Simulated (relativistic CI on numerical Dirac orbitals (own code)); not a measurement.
Method of calculation: Dirac-Coulomb-Breit CI, separate exchange-only KLI orbitals for each configuration, model QED (radiative potential, 1s self-energy scaled to tabulated hydrogen-like ionisation energies), unscaled Slater integrals (own radial code, finite nucleus).

The strongest absorption lines from the ground level of an ion, among the configurations computed and to levels below about 2270 eV (vacuum wavelength in Å, gf): 9.0260 (0.00077), 9.1229 (0.0039), 12.762 (0.8), 12.784 (1.4), 13.039 (0.015), 13.232 (0.58), 13.716 (0.19), 13.854 (0.002).

Task: Which ion is it?
A. Sg LXXXVI
B. Sg LXXXIV
C. Es LXXVII
D. Sg LXXXII

Result: B. Sg LXXXIV has 23 electrons and the ground level 3s²3p⁶3d⁵ ²D5/2; the strongest line goes to 3s²3p⁵3d⁶ ²D°5/2. The pattern of lines fixes the number of electrons, and along that sequence the line energies rise steadily with the charge (about as its square where n changes within one kind of shell, about linearly where n is kept but much faster in heavy ions where fine structure, which grows about as Z⁴, sets the gap, and irregularly where shells cross), which fixes Z. Configurations outside the model, such as inner-shell arrays, can give stronger lines. At this charge energies of transitions that change n are usually good to better than 1 %, and those within a shell (Δn = 0) to a few per cent.

LS names give the leading component of a level, which can be under half, so a name can repeat, a term be missing and a line seem to break the LS rules.

Cost: the calculation behind this took 1 s of wall time on one thread (processor not recorded).
